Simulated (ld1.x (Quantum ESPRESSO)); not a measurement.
Building the PAW potential for Fe (revPBE, scalar-relativistic).

Input for ld1.x (Quantum ESPRESSO) 7.5:

```
&input
   title='Fe', zed=26., rel=1, dft='REVPBE', iswitch=3,
   config='[Ar] 3d6.5 4s1.5 4p0',
   nld=3, rlderiv=1.95, eminld=-9.0, emaxld=5.0, deld=0.04
 /
 &inputp
   pseudotype=3, lpaw=.true., tm=.true., lloc=-2, rcloc=1.30,
   nlcc=.true., new_core_ps=.true., rcore=0.90,
   which_augfun='PSQ', rmatch_augfun_nc=.true.,
   file_pseudopw='Fe.UPF', file_wfcaegen='ae.wfc', file_wfcncgen='nc.wfc', file_beta='beta', file_chi='chi', file_wfcusgen='us.wfc'
 /
6
3S  1  0   2.00   0.00  1.25  1.35  0.0
4S  2  0   1.50   0.00  1.25  1.35  0.0
3P  2  1   6.00   0.00  1.30  1.75  0.0
4P  3  1   0.00   0.00  1.30  1.75  0.0
3D  3  2   6.50   0.00  1.70  1.80  0.0
3D  3  2   0.00   0.35  1.70  1.80  0.0
 &test
   configts(1)='3s2 3p6 3d6.5 4s1.5 4p0'
 /
```

Command:

```bash
ld1.x < Fe.in > Fe.out
```

The program printed (shortened: banner, matrices, multipoles, cross overlaps and the repeated all-electron block are left out):

```
Program LD1 v.7.5
     --------------------------- All-electron run ----------------------------

     Fe
     scalar relativistic calculation

     atomic number is 26.00
     dft =REVPBE   lsd =0 sic =0 latt =0  beta=0.20 tr2=1.0E-14
     Exchange-correlation= REVPBE
                           (   1   4   4   4   0   0   0)
     mesh =1191 r(mesh) = 101.18024 a.u. xmin = -7.00 dx = 0.01250
     1 Ry =  13.60569312 eV, c = 137.03599908

     n l     nl                  e(Ry)          e(Ha)          e(eV)
     1 0     1S 1( 2.00)      -514.2773      -257.1386     -6997.0987
     2 0     2S 1( 2.00)       -60.0525       -30.0262      -817.0556
     2 1     2P 1( 6.00)       -51.1277       -25.5639      -695.6282
     3 0     3S 1( 2.00)        -6.7318        -3.3659       -91.5903
     3 1     3P 1( 6.00)        -4.2365        -2.1182       -57.6402
     3 2     3D 1( 6.50)        -0.3982        -0.1991        -5.4181
     4 0     4S 1( 1.50)        -0.3429        -0.1714        -4.6651
     4 1     4P 1( 0.00)        -0.0773        -0.0387        -1.0521

     final scf error:  5.5E-15 reached in  28 iterations

     Etot =   -2545.235237 Ry,   -1272.617619 Ha,  -34629.689563 eV

     Ekin =    2575.662470 Ry,    1287.831235 Ha,   35043.673153 eV
     Encl =   -6090.016654 Ry,   -3045.008327 Ha,  -82858.897714 eV
     Eh   =    1080.710949 Ry,     540.355475 Ha,   14703.821532 eV
     Exc  =    -111.592002 Ry,     -55.796001 Ha,   -1518.286534 eV

     normalization and overlap integrals

     s(1S/1S) =  1.000000  <r> =   0.0584  <r2> =    0.0046  r(max) =   0.0385
     s(2S/2S) =  1.000000  <r> =   0.2668  <r2> =    0.0841  r(max) =   0.2213
     s(2P/2P) =  1.000000  <r> =   0.2355  <r2> =    0.0681  r(max) =   0.1790
     s(3S/3S) =  1.000000  <r> =   0.8126  <r2> =    0.7628  r(max) =   0.6990
     s(3P/3P) =  1.000000  <r> =   0.8616  <r2> =    0.8771  r(max) =   0.7167
     s(3D/3D) =  1.000000  <r> =   1.2012  <r2> =    2.0087  r(max) =   0.7167
     s(4S/4S) =  1.000000  <r> =   3.1091  <r2> =   11.3353  r(max) =   2.4705
     s(4P/4P) =  1.000000  <r> =   4.9567  <r2> =   29.9938  r(max) =   3.5498

     ------------------------ End of All-electron run ------------------------

     --------------------- Generating PAW atomic setup --------------------

      Generating local potential from pseudized AE potential:
      Matching radius rcloc =   1.3000
      Enforcing V''(0)=0 (lloc=-2)

      Local pseudo, rcloc= 1.306 Estimated cut-off energy=    18.68 Ry

      Computing core charge for nlcc:

       r > 0.91 : true rho core
      Core charge pseudized with two Bessel functions
      Integrated core pseudo-charge :   0.16
      Wfc-us  3S rcutus= 1.339  Estimated cut-off energy=    30.14 Ry
      Wfc-us  4S rcutus= 1.339  Estimated cut-off energy=    61.35 Ry
      Wfc-us  3P rcutus= 1.763  Estimated cut-off energy=    27.99 Ry
      Wfc-us  4P rcutus= 1.763  Estimated cut-off energy=    53.09 Ry
      Wfc-us  3D rcutus= 1.807  Estimated cut-off energy=    35.66 Ry
      Wfc-us  3D rcutus= 1.807  Estimated cut-off energy=    54.23 Ry

     Required augmentation: PSQ   radius:    1.800000

     Q pseudized with Bessel functions
     Expected ecutrho=     216.2734 due to l1=  1   l2=  1

     Estimated PAW energy = -328.946652 Ryd

     ------------------- End of pseudopotential generation -------------------

     Computing logarithmic derivative in   1.96045
     Computing logarithmic derivative in   1.96045
     Computing the partial wave expansion
     R is outside the sphere for l=    0 j= 0.00
     R is outside the sphere for l=    0 j= 0.00
     R is outside the sphere for l=    1 j= 0.00
     R is outside the sphere for l=    1 j= 0.00
     R is outside the sphere for l=    2 j= 0.00
     R is outside the sphere for l=    2 j= 0.00

     ---------------------- Testing the pseudopotential ----------------------

     Fe
     scalar relativistic calculation

     atomic number is 26.00   valence charge is 16.00
     dft = SLA  PW   REVX PBC   lsd =0 sic =0 latt =0  beta=0.20 tr2=1.0E-14
     mesh =1191 r(mesh) = 101.18024 xmin = -7.00 dx = 0.01250

     n l     nl             e AE (Ry)        e PS (Ry)    De AE-PS (Ry)
     1 0     3S   1( 2.00)       -6.73176       -6.73174       -0.00002
     2 1     3P   1( 6.00)       -4.23647       -4.23646       -0.00002
     3 2     3D   1( 6.50)       -0.39822       -0.39821       -0.00001
     2 0     4S   1( 1.50)       -0.34288       -0.34287       -0.00000
     3 1     4P   1( 0.00)       -0.07733       -0.07733        0.00000

     eps = 3.4E-15  iter =  6

     Etot =   -2545.235237 Ry,   -1272.617619 Ha,  -34629.689563 eV
     Etotps =  -328.946635 Ry,    -164.473318 Ha,   -4475.546972 eV

     Ekin =     279.756954 Ry,     139.878477 Ha,    3806.287266 eV
     Encl =    -710.439163 Ry,    -355.219581 Ha,   -9666.017234 eV
     Ehrt =     213.327648 Ry,     106.663824 Ha,    2902.470513 eV
     Ecxc =    -111.592074 Ry,     -55.796037 Ha,   -1518.287518 eV
     (Ecc =      -0.167071 Ry,      -0.083535 Ha,      -2.273116 eV)

     ---------------------- End of pseudopotential test ----------------------
```

Generation and configuration tests took about 1.6 s on one core of a shared server CPU.
